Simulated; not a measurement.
Reaction (formal hydrolysis of a Mo–N bond): `C[N]=[Mo]([NH2])(=[N]C)[O]C` + H₂O → `C[N]=[Mo]([OH])(=[N]C)[O]C` + NH₃

Calculated with an electronic-structure code (gas phase, PBE0-D4/def2-TZVP geometries, no zero-point term in ΔE). CBS: MP2 limit from def2 TZ/QZ plus the TZ coupled-cluster correction, frozen cores. This one scheme is used for every species. Functionals use def2-TZVPP. B3LYP here is the variant with VWN-RPA as its local correlation; programs differ in this. HSE06 is defined as in plane-wave codes. def2 core potentials past Kr. For Mo outer-core shells are correlated without core-valence functions, which leaves a few kJ/mol of doubt a bond. Each species was taken in one conformer, which may not be the lowest.

**Question.** Is it downhill or uphill in electronic energy at CCSD(T)/CBS, and by how much? (An estimate is asked.)

**Answer.** Computed: Downhill: ΔE = -0.27 eV.

**Question.** What do these levels give: PBE-QIDH, PBE0, B3LYP, HSE06, CCSD(T)/def2-SVP, SCS-MP2/def2-QZVPP? (Estimate.)

**Answer.** The calculation gave: PBE-QIDH -0.30, PBE0 -0.33, B3LYP -0.37, HSE06 -0.33, CCSD(T)/def2-SVP -0.31, SCS-MP2/def2-QZVPP -0.29 eV.

Largest T1 diagnostic among the species: 0.019.

From BLYP to BHLYP (50 % exact exchange), in def2-TZVPP and without D4, ΔE moves by +0.04 eV. The D4 term adds +0.04 eV with B3LYP and +0.02 eV with PBE0; it sums over pairs of atoms, weighted by their polarisabilities, and B3LYP, whose exchange is more repulsive, gets the larger term. In def2-TZVPP, CCSD(T) changes the Hartree–Fock value by +0.09 eV (the triples alone add +0.01 eV) and MP2 changes it by +0.11 eV.

Wall times of runs on species here (3 to 19 atoms): PBE0-D4/def2-TZVPP single point (4 runs), 0.2 to 13 s each on 2 to 4 threads, plus one NVIDIA H100 GPU for 2 of the runs; PBE0-D4/def2-TZVP relaxation (4 runs), 0.8 s to 4.1 min each on 2 to 4 threads, plus one NVIDIA H100 GPU for 2 of the runs. The processor was AMD EPYC 7R13 (where recorded). Some hosts and some GPUs were shared with other jobs. The program was a development build.
